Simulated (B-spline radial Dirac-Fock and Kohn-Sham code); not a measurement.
## X-ray lines that fill the 2s vacancy in Cm³⁺

System: the Cm³⁺ ion, configuration [Rn] 5f7, inside a Watson sphere of charge -3 and radius 2.2 Å (a model of the Madelung potential; inside it an electron's potential energy is raised by 19.6 eV).

Input file task.json (cfg lists n, l and occupation; rrms is the nuclear radius in fm):

```json
{"items": [{
  "Z": 96,
  "q": 3,
  "cfg": [[1, 0, 2], [2, 0, 2], [2, 1, 6], [3, 0, 2], [3, 1, 6], [3, 2, 10], [4, 0, 2], [4, 1, 6], [4, 2, 10], [4, 3, 14], [5, 0, 2], [5, 1, 6], [5, 2, 10], [5, 3, 7], [6, 0, 2], [6, 1, 6]],
  "A": 247,
  "rrms": 5.8153,
  "watson": [-3, 2.2],
  "do": ["binding", "quiet", "decay"],
  "holes": ["K", "L1", "L2", "L3", "M1", "M2", "M3", "M4", "M5", "N1", "N2", "N3", "N4", "N5", "N6", "N7"]
}]}
```

Command: `python xray_run.py task.json out`

These are calculated numbers from a B-spline atomic structure program; the model is independent-particle radiative and Coulomb Auger rates from relativistic LDA hole-state orbitals, with Dirac-Fock energies.

| line | multipole | energy (eV) | rate (s⁻¹) | share (%) |
| --- | --- | --- | --- | --- |
| L1-L3 | E1 | 5562.1 | 3.23e+14 | 6.95 |
| L1-M2 | E1 | 18585.2 | 1.65e+15 | 35.6 |
| L1-M3 | E1 | 19685.1 | 1.29e+15 | 27.7 |
| L1-M4 | E2 | 20304.9 | 8.38e+13 | 1.80 |
| L1-M5 | E2 | 20519.9 | 1.24e+14 | 2.68 |
| L1-N2 | E1 | 23023.1 | 4.51e+14 | 9.71 |
| L1-N3 | E1 | 23318.5 | 4.13e+14 | 8.89 |
| L1-N4 | E2 | 23607.6 | 1.45e+13 | 0.312 |
| L1-N5 | E2 | 23661.2 | 2.34e+13 | 0.503 |
| L1-O2 | E1 | 24217.7 | 1.16e+14 | 2.49 |
| L1-O3 | E1 | 24290.0 | 1.08e+14 | 2.33 |
| L1-O4 | E2 | 24402.8 | 2.83e+12 | 0.0608 |
| L1-O5 | E2 | 24413.7 | 4.61e+12 | 0.0992 |
| L1-P2 | E1 | 24502.0 | 2.12e+13 | 0.457 |
| L1-P3 | E1 | 24514.8 | 1.86e+13 | 0.401 |

The listed lines hold 100.0 % of the radiative rate. The radiative width is 3.06 eV in the length form and 3.09 eV in the velocity form; the two differ because the transition energies are not eigenvalue differences of the potential that gave the orbitals.
